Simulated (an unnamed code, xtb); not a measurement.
## Ranking isomers of C6H5BS

6 gas-phase structures of C6H5BS, from a drawn sample of its isomers (lower ones may exist). Each was relaxed with GFN2-xTB:

A. `Bc1cc(C#C)cs1`, a singlet
B. `Bc1ccsc1C#C`, a singlet
C. `Bc1cscc1C#C`, a singlet
D. `Bc1ccc(C#C)s1`, a singlet
E. `Bc1sccc1C#C`, a singlet
F. `Bc1csc(C#C)c1`, a singlet

Q: Make a reasoned guess at their ranking by r2SCAN-D4/def2-SVP single-point energy.

A: Calculated order at r2SCAN-D4/def2-SVP: D (0.000), E (0.048), A (0.064), F (0.210), B (0.211), C (0.256) eV. Less than 1 kcal/mol parts E and A; F and B, so the order within those pairs means little.

Energies above the lowest of each column, in eV; the last columns are at PBE0-D3(BJ)/def2-SVP geometries:

| structure | GFN2-xTB | HF/STO-3G | r2SCAN-D4/def2-SVP | PBE0-D3(BJ)/def2-SVP | CCSD(T)/def2-SVP + ΔMP2/def2-TZVPP |
| --- | --- | --- | --- | --- | --- |
| D | 0.000 | 0.000 | 0.000 | 0.000 | 0.000 |
| E | 0.019 | 0.029 | 0.048 | 0.032 | 0.003 |
| A | 0.045 | 0.013 | 0.064 | 0.040 | 0.000 |
| F | 0.112 | 0.053 | 0.210 | 0.180 | 0.155 |
| B | 0.086 | 0.083 | 0.211 | 0.190 | 0.172 |
| C | 0.130 | 0.103 | 0.256 | 0.214 | 0.155 |

Every level run on D puts it lowest or level with the lowest. CCSD(T)/def2-SVP + ΔMP2/def2-TZVPP orders those it was run on as D (0.000), A (0.000), E (0.003), F (0.155), C (0.155), B (0.172) eV. Less than 1 kcal/mol parts D and A; A and E; F and C; C and B, so the order within those pairs means little. Flexible structures stand in one conformer each, not always the lowest. ΔMP2 is the change of the MP2 energy from the smaller to the larger basis.

Over these structures GFN2-xTB departs from r2SCAN-D4/def2-SVP by 0.050 eV on average once a common shift is removed. The r2SCAN-D4/def2-SVP energy: about 1.6 s on a shared host (unnamed code, xtb 6.7.1).

Hardware for the timed runs behind this: 2 threads of Intel Xeon 6975P-C (Granite Rapids). The machines were shared with other jobs. The unnamed code was a development build.
